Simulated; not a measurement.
Reactions of `[F][GaH][CH2]S`.

Program: an electronic-structure code. Geometries: PBE0-D4/def2-TZVP. ΔE: electronic, gas phase. CCSD(T)/CBS adds triple-zeta CCSD(T) − MP2 to the extrapolated MP2 energy (def2 sets, frozen cores). This one scheme is used for every species, atoms too. No spin–orbit coupling; open shells (•) take unrestricted orbitals. Spin–orbit coupling would lower the free atoms: a little for C, F, S; clearly for Ga. For Br, Ga outer-core shells are correlated without core-valence functions, so the limit isn't a true one: a few kJ/mol of doubt a bond, and 10 to 20 or more in all where bonds break to atoms. Scalar relativity is left out up to krypton. Each species was taken in one conformer, which may not be the lowest. Close contacts that the SMILES don't draw, and that count in the energies: S···Ga 2.77 Å in `[F][GaH][CH2]S`; Ga···S 2.62 Å in `S[CH2][GaH2]`; S···Ga 2.67 Å in `[CH3][GaH][CH2]S`.

| reaction | MP2/CBS(def2) (kJ/mol) |
| --- | --- |
| `[F][GaH][CH2]S` → `[CH2]` (triplet) + `[F][GaH][SH]` | 337 |
| `[F][GaH][CH2]S` + `BN` → `B[NH][GaH][F]` + CH₃SH | -45 |
| `[F][GaH][CH2]S` → `F[CH2][GaH][SH]` | 65 |
| `[F][GaH][CH2]S` + `CCC` → `CC(C)CS` + `[F][GaH2]` | 28 |
| `[F][GaH][CH2]S` + H₂ → `S[CH2][GaH2]` + H–F | 75 |
| `[F][GaH][CH2]S` + HBr → `[F][GaH][Br]` + CH₃SH | -132 |
| `[F][GaH][CH2]S` + `CC(C)N` → `CC(C)[NH][GaH][F]` + CH₃SH | -57 |
| `[F][GaH][CH2]S` → C• + F• + Ga• + 4 H• + S• | 2608 |
| `[F][GaH][CH2]S` + H–F → `F[CH2][GaH][F]` + H₂S | 82 |
| `[F][GaH][CH2]S` + CH₄ → `[CH3][GaH][CH2]S` + H–F | 100 |

Q: Give the CCSD(T)/CBS values in the same order. (Best estimate.)

A: The calculation gave: 324, -44, 56, 28, 71, -131, -56, 2559, 68, 102 kJ/mol.

Largest T1 diagnostic: 0.014, for `[F][GaH2]`.

Wall times of runs on species here (2 to 15 atoms): PBE0-D4/def2-TZVP relaxation (21 runs), 0.15 to 67 s each on 2 to 4 threads, plus one NVIDIA H100 GPU for 2 of the runs; PBE0-D4/def2-TZVP vibrational analysis (18 runs), 0.15 s to 2.6 min each on 2 to 4 threads. They ran on various AMD EPYC, Arm Neoverse and Intel Xeon processors (where recorded). Some hosts and some GPUs were shared with other jobs. The program was a development build.
